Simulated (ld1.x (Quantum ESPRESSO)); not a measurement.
**Building the PAW potential for francium (Fr) (PW91, scalar-relativistic).**

| Property | Result |
| --- | --- |
| Element | francium |
| Generator | ld1.x (Quantum ESPRESSO) 7.5 |
| Type | PAW |
| Functional | PW91 |
| Relativity | scalar-relativistic |
| Frozen core | [Xe] 4f14 5d10 |
| Valence charge | 9 |
| Reference configuration | 6s2 6p6 7s1 7p0 |
| Partial waves | 6s (bound): rcut 2.50, rcutus 2.85 bohr; 7s (bound): rcut 2.50, rcutus 2.85 bohr; 6p (bound): rcut 3.15, rcutus 4.00 bohr; 7p (bound, empty): rcut 3.15, rcutus 4.00 bohr; 6d channel at 0.2 Ry: rcut 3.70, rcutus 4.30 bohr; 6d channel at 1.25 Ry: rcut 3.70, rcutus 4.30 bohr |
| Local potential | all-electron potential smoothed inside 4.30 bohr (lloc = -1) |
| Core correction | Bessel-smoothed model core, default radius (core density twice the valence density) |
| Augmentation charge | PSQ, inside the norm-conserving radii |

All-electron outer shells of the reference configuration (PW91, scalar-relativistic, ld1.x):

| shell | level (eV) | outermost node (bohr) | outermost maximum (bohr) |
| --- | --- | --- | --- |
| 5d | -57.66 | 0.47 | 0.90 |
| 6s | -28.53 | 0.88 | 1.58 |
| 6p | -12.26 | 1.01 | 1.93 |
| 7s | -2.18 | 2.12 | 4.58 |
| 7p | -0.63 | 2.81 | 7.09 |

Q: Estimate the cutoffs (Ry, on a coarse ladder) from which the occupation-weighted sum of valence levels, in a spherical-Bessel basis at the reference potential, stays within 10 and 1 mRy of its value at 400 Ry.

A: 8 Ry and 10 Ry.

Q: Does the potential have ghost states?

A: No extra level below or beside the all-electron valence levels (s, p, d, f tested).

Q: Is the overlap operator S = 1 + Σ q|β⟩⟨β| positive definite (Bessel basis up to 400 Ry)?

A: Barely: its lowest eigenvalue is 0.018 (p channel).

Q: Which valence shell sets the plane-wave cutoff?

A: 7s: its level needs 10 Ry to come within 1 mRy, against 8 Ry for 6s.

Its largest configuration-test error is +0.7 meV (6s2 6p6 7s0 7p1). Test run stopped at test 4 of 5 (negative rho).

The calculation behind this took 2.5 s of wall time on one thread (processor not recorded).
